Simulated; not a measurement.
The numbers below are computed, except where a source is named.
The einsteinium ion Es+, 98 electrons, occupied as [Xe] 4f14 5d10 5f11 6s1.5 6p6 7s1 6d0.5 (fractional occupations, a model configuration). Code: a radial shooting solver on a logarithmic mesh with Libxc functionals. Model: scalar-relativistic Kohn-Sham, r2SCAN, spin-polarised, spherical densities, finite nucleus; open shells are filled with parallel spins first (spin-orbit coupling, left out, can overturn this in heavy ions); meta-GGA in the generalised Kohn-Sham scheme; Fermi nuclear charge, rms radius 5.85 fm (estimated from 0.836 A^(1/3) + 0.57 fm).

Normalised radial functions P(r) = r R(r), r in bohr:

r	6p down
0.001546	0.0057
0.002498	0.0120
0.004037	0.0248
0.006472	0.0486
0.01046	0.0896
0.0169	0.1434
0.0271	0.1720
0.04379	0.0882
0.07077	-0.1395
0.1135	-0.2104
0.1834	0.1819
0.2963	0.2148
0.4751	-0.4347
0.7678	-0.0191
1.241	0.8753
1.989	0.6883
3.215	0.1718
5.195	0.0113
8.329	0.0001

6p down: eigenvalue -32.471 eV, 4 radial nodes at r = 0.0539, 0.153, 0.348, 0.774 bohr, <r> = 1.62 bohr, 90 % of the charge inside 2.35 bohr.

Timing: the calculation behind this took 0.33 s of wall time on one thread of Arm Neoverse V2. The host was shared with other jobs, which can slow a run.
